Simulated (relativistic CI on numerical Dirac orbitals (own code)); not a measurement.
U⁴⁺: O4,5 absorption edge

Computed with this model: Dirac-Coulomb-Breit CI, orbitals from a KLI potential per configuration, a model potential for QED, valence Slater integrals scaled by 0.8, multiplet model of core-to-valence dipole absorption; configurations [Rn] 5f2 → [Xe] 4f14 5d9 5f3 6s2 6p6; 300 K; Lorentzian 0.6 eV and Gaussian 0.3 eV FWHM. Energies are those of the free ion, without screening or charge transfer. The branching ratio is the share of the lower-energy edge in the whole absorption, uncertain by about 0.02 where the edges overlap. S is read from ⟨S²⟩ = S(S + 1).

Computed curve for free ion, scaled to 100 at the maximum (points under 2 are left out and the grid is thinned):

```csv
Energy (eV),Intensity
99.2,2.0
99.7,3.3
100.2,7.3
100.8,6.2
101.3,7.3
101.8,6.0
102.3,5.1
102.8,6.7
103.4,2.7
106.7,2.1
107.2,2.3
107.7,2.8
108.2,4.9
108.8,6.7
109.3,12.2
109.8,36.1
110.3,74.5
110.8,43.3
111.4,10.3
111.9,5.2
112.4,3.8
112.9,3.2
113.5,5.1
114.0,10.5
114.5,7.1
115.0,4.3
115.5,4.7
116.1,7.7
116.6,14.4
117.1,46.4
117.6,92.6
118.1,75.0
118.7,34.3
119.2,66.2
119.7,78.4
120.2,20.8
120.7,8.9
121.3,4.8
121.8,2.9
122.3,2.1
```

The ground state has S = 0.93, and the centroid lies at 114.83 eV.
